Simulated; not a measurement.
Consider the substitution at a C–B bond: `BC(C=O)[SiH2]Cl` + H–F → `O=CC(F)[SiH2]Cl` + BH₃.

Gas-phase electronic energies from the program, PBE0-D4/def2-TZVP geometries. CBS: MP2 limit from def2 TZ/QZ plus the TZ coupled-cluster correction, frozen cores. This one scheme is used for every species. DFT in def2-TZVPP. Each species was taken in one conformer, which may not be the lowest.

`BC(C=O)[SiH2]Cl`:

```xyz
12

B    -0.532    1.498   -0.482
C    -0.531   -0.025   -0.215
C    -0.010   -0.890   -1.324
O     1.032   -0.706   -1.890
Si    0.599   -0.267    1.291
Cl    0.677   -2.277    1.705
H     0.145    1.960   -1.348
H    -1.194    2.211    0.214
H    -1.495   -0.382    0.170
H    -0.665   -1.741   -1.602
H     0.003    0.416    2.460
H     1.971    0.204    1.020
```

H–F:

Cartesian coordinates in Å:
```
F 0.187 -0.324 0.268
H -0.187 0.324 -0.268
```

`O=CC(F)[SiH2]Cl`:

```xyz
10

O     0.473   -2.181   -0.341
C     0.076   -1.240   -0.971
C    -0.644   -0.082   -0.346
F    -1.039    0.812   -1.326
Si    0.483    0.789    0.928
Cl   -0.548    2.377    1.700
H     0.234   -1.141   -2.065
H    -1.535   -0.457    0.172
H     0.807   -0.166    2.008
H     1.694    1.289    0.241
```

BH₃:

```xyz
4

B     0.000    0.000    0.000
H    -1.174   -0.016    0.215
H     0.597    1.033    0.027
H     0.577   -1.017   -0.242
```

```tsv
species	r2SCAN energy (Eh)
`BC(C=O)[SiH2]Cl`	-929.54537
H–F	-100.44665
`O=CC(F)[SiH2]Cl`	-1003.35413
BH₃	-26.58636
```

Q: Work out ΔE.

A: ΔE = (-1003.35413) + (-26.58636) − (-929.54537) − (-100.44665) = 0.05153 Eh = +32.3 kcal/mol. CCSD(T)/CBS gives +34.7 kcal/mol.

Largest T1 diagnostic among the species: 0.014.

From PBE to PBE0 (25 % exact exchange), in def2-TZVPP and without D4, ΔE moves by +0.7 kcal/mol. In def2-TZVPP, CCSD(T) changes the Hartree–Fock value by +8.7 kcal/mol (the triples alone add +1.1 kcal/mol) and MP2 changes it by +12.2 kcal/mol.

Wall times of runs on species here (2 to 12 atoms): PBE0-D4/def2-TZVPP single point (4 runs), 0.15 to 5 s each; PBE0-D4/def2-TZVP vibrational analysis (3 runs), 1.2 s to 2.5 min each; PBE0-D4/def2-TZVP relaxation (4 runs), 0.76 to 72 s each; CCSD(T)/def2-TZVPP single point (4 runs), 0.25 s to 6.5 min each. They ran on 2 to 4 threads of AMD EPYC 7B13 or Arm Neoverse V1 (where recorded). Some hosts were shared, and the program was a development build.
